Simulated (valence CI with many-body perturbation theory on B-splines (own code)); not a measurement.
The numbers below are computed, except where a source is named.
# A CI+MBPT run for Hs CIV

Level of theory: relativistic CI+MBPT: three valence electrons over a frozen Dirac-Fock core [He], radial functions for each j: 11 s, 11 p, 10 d, 8 f, 5 g, 2 h, with the one-electron correlation potential Σ1 (screened to all orders), the two-electron term Σ2, the three-electron term Σ3, Breit, model QED; selected single and double excitations, second order for the rest, scaled by the run's own slope (own B-spline code, finite nucleus).

Command, and the settings that its task file holds:

```sh
python run_cv.py task.json out
```

```
atom Hs  Z=108  mass_number=269  rms_radius_fm=5.9666
core [He]
valence 2s2 2p1
avg = 1
basis = M
breit = 1
cap = 32000
capref = 2000
cscale = 1
de = 0.0
dress = 0
eps = 2e-08
extrap = 1
h = 0.27
hh = 1
l2 = 3
lcore = 6
maxit = 60
n2 = 5
natural = 1
nlev = 150
nno = [5, 5, 5, 4, 2, 1]
nroot = 36
nsp = [6, 6, 5, 4, 3, 1]
pt2 = 1
qed = 1
rpa = 1
s1 = 1
s2 = 1
s3 = 1
screen = 1
tol = 2e-05
whole = 1
```

It took 88 s on 1 thread of Arm Neoverse V1, with other jobs on the host.

Log. The first blocks belong to the next ion, which gives the ionisation energy. Fields: 2J, parity (1 odd), roots, reference size, generating configurations, candidates as configurations/state functions, variational space P, stored matrix elements, Davidson steps; e2 is the range of second-order energies in hartree. The first line gives the box (bohr), its intervals, the orbitals and the steps of their self-consistent field. Window is the range of levels sought, series limit the energy at which the first omitted orbital would enter, core excitation an estimate of the first excitation out of the core, left out the lowest levels not solved, and shifts from estimates the range by which levels moved from their first estimate, all in cm⁻¹.

```
rmax 1.4 intervals 54 orbitals 83 references ['2s2 2p', '2s 2p2', '2p3'] scf 2 t 0.5
2J=0 par=0 roots 2 ref 20 generators 2 cand 396/396 P 382/382 nnz 0 it 0
2J=0 par=0 roots 2 ref 20 generators 2 cand 34/34 P 390/390 nnz 0 it 0
   second order: generators 3 cand 26/26 e2 -0.00000 -0.00000
2J=0 par=1 roots 2 ref 17 generators 2 cand 344/344 P 319/319 nnz 0 it 0
2J=0 par=1 roots 2 ref 17 generators 3 cand 42/42 P 339/339 nnz 0 it 0
   second order: generators 3 cand 22/22 e2 -0.00000 -0.00000
2J=2 par=1 roots 2 ref 40 generators 2 cand 922/922 P 766/766 nnz 0 it 0
2J=2 par=1 roots 2 ref 40 generators 2 cand 196/196 P 842/842 nnz 0 it 0
   second order: generators 2 cand 120/120 e2 -0.00000 -0.00000
reference levels 1013, estimated 727, window 336398053 1/cm; series limit 361039016, core excitation 1141908043
2J=1 par=1 roots 26 ref 80 generators 22 cand 11861/17440 P 4790/7067 nnz 4.2e+06 it 5
2J=1 par=1 roots 26 ref 80 generators 22 cand 10529/15422 P 9694/14822 nnz 1.6e+07 it 6
   second order: generators 30 cand 5625/7667 e2 -0.00002 -0.00000
2J=1 par=0 roots 27 ref 82 generators 23 cand 11829/17386 P 4832/7170 nnz 4.3e+06 it 6
2J=1 par=0 roots 27 ref 82 generators 23 cand 10504/15338 P 9754/15051 nnz 1.6e+07 it 7
   second order: generators 31 cand 5582/7457 e2 -0.00001 -0.00000
2J=3 par=1 roots 33 ref 122 generators 27 cand 19701/42548 P 3673/7224 nnz 5e+06 it 4
2J=3 par=1 roots 33 ref 122 generators 27 cand 18699/40486 P 11335/24815 nnz 4.5e+07 it 5
   second order: generators 37 cand 11037/22895 e2 -0.00003 -0.00000
2J=3 par=0 roots 31 ref 120 generators 24 cand 19678/42487 P 3636/7220 nnz 5.1e+06 it 5
2J=3 par=0 roots 31 ref 120 generators 24 cand 18660/40427 P 11221/24739 nnz 4.4e+07 it 7
   second order: generators 35 cand 11075/22908 e2 -0.00002 -0.00000
2J=5 par=0 roots 26 ref 121 generators 22 cand 20842/57151 P 3498/7223 nnz 5e+06 it 4
2J=5 par=0 roots 26 ref 121 generators 22 cand 19920/55089 P 10976/27725 nnz 5.7e+07 it 5
   second order: generators 32 cand 12442/34587 e2 -0.00002 -0.00000
2J=5 par=1 roots 24 ref 116 generators 19 cand 19719/53576 P 3474/7216 nnz 5e+06 it 5
2J=5 par=1 roots 24 ref 116 generators 19 cand 18837/51515 P 10526/26425 nnz 5.3e+07 it 6
   second order: generators 27 cand 11785/32306 e2 -0.00003 -0.00000
2J=7 par=1 roots 15 ref 92 generators 14 cand 16336/50378 P 3442/7182 nnz 4.5e+06 it 4
...
2J=11 par=1 roots 2 ref 29 generators 3 cand 3455/10529 P 2133/5568 nnz 4.8e+06 it 4
   second order: generators 5 cand 4066/11475 e2 -0.00001 -0.00000
2J=11 par=0 roots 1 ref 26 generators 1 cand 2608/7482 P 1409/3222 nnz 1.4e+06 it 4
2J=11 par=0 roots 1 ref 26 generators 1 cand 2432/6786 P 1458/3462 nnz 1.7e+06 it 3
   second order: generators 1 cand 2383/6546 e2 -0.00000 -0.00000
2J=13 par=0 roots 1 ref 10 generators 1 cand 2033/6005 P 1512/3553 nnz 2.5e+06 it 4
2J=13 par=0 roots 1 ref 10 generators 1 cand 1731/4961 P 1630/4073 nnz 3.7e+06 it 4
   second order: generators 2 cand 2200/5591 e2 -0.00000 -0.00000
left out: unestimated 395962700, estimated 353599533, shifts from estimates -20 to 32
operators 0.2
```

The Davidson iterations converged.

No measured spectrum was set against this ion. As an estimate, large intervals hold to a few tenths of a per cent, small ones and those within an open d or f shell to about a per cent.

```
Valence energy                            : -5394.92 hartree
Ionisation energy                         : 48095 eV (NIST: 48100 ± 500 eV (theoretical))
Reference configurations for the orbitals : 2s2 2p, 2s 2p2, 2p3
Radial orbitals                           : 83
Box radius                                : 1.436 bohr
Largest variational space                 : 27725
Lowest levels                             : (2s^2 2p1/2) J=1/2 0, (2s 2p1/2^2) J=1/2 515, (2s^2 2p3/2) J=3/2 9344, (2s 2p1/2 2p3/2) J=3/2 [a] 9687, (2s 2p1/2 2p3/2) J=5/2 9725, (2s 2p1/2 2p3/2) J=3/2 [b] 9867, (2s 2p1/2 2p3/2) J=1/2 9872, (2p1/2^2 2p3/2) J=3/2 10385, (2s 2p3/2^2) J=5/2 19060, (2s 2p3/2^2) J=1/2 19254, (2s 2p3/2^2) J=3/2 19256, (2p1/2 2p3/2^2) J=3/2 19633, (2p1/2 2p3/2^2) J=5/2 19646, (2p1/2 2p3/2^2) J=1/2 19757 eV
```

Levels are named by their leading jj configuration (3d3/2^4 stands for four electrons in 3d with j = 3/2), which in mixed levels can hold well under half, so a name can repeat and another be missing. Letters in brackets count levels of one name in rising energy.
